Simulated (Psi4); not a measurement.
CH8BP, singlet, geometry from GFN2-xTB. Base run: CCSD(T)/def2-SVP in Psi4.

Psi4 was given this input:
```
memory 2 GB

molecule mol {
0 1
  B     0.335622    0.762235    0.624887
  H     0.320242    0.514529    1.792815
  H     1.344298    1.301727    0.282581
  C    -1.030640    1.447810    0.055806
  H    -1.167372    2.439839    0.480180
  H    -1.924245    0.873642    0.305939
  H    -1.019339    1.569249   -1.028578
  P     0.389087   -0.963774   -0.238529
  H     0.389795   -1.015851   -1.622699
  H    -0.673449   -1.833173   -0.054672
  H     1.399502   -1.891381   -0.036897
}

set basis def2-svp
set reference rhf
set freeze_core true

energy('ccsd(t)')
print_variables()
```

Variants of this job, named by their change:

```csv
change,ΔE vs base (mEh),MP2 correlation (Eh),basis functions,core-seconds (rough)
base,0.000,-0.39089,86,50
method = mp3,19.621,-0.39053,86,6
method = mp4,…,-0.39089,86,20
method = dlpno-mp2,69.761,-0.39045,86,5
method = ccsd,…,-0.39089,86,30
method = mp2,69.684,-0.39053,86,5
method = qcisd(t),-0.172,-0.39089,86,20
method = fno-ccsd(t),0.000,-0.39089,86,30
```

Task: Fill in the missing entries.

Result: 
- method = mp4, ΔE vs base (mEh): 2.429
- method = ccsd, ΔE vs base (mEh): 12.257
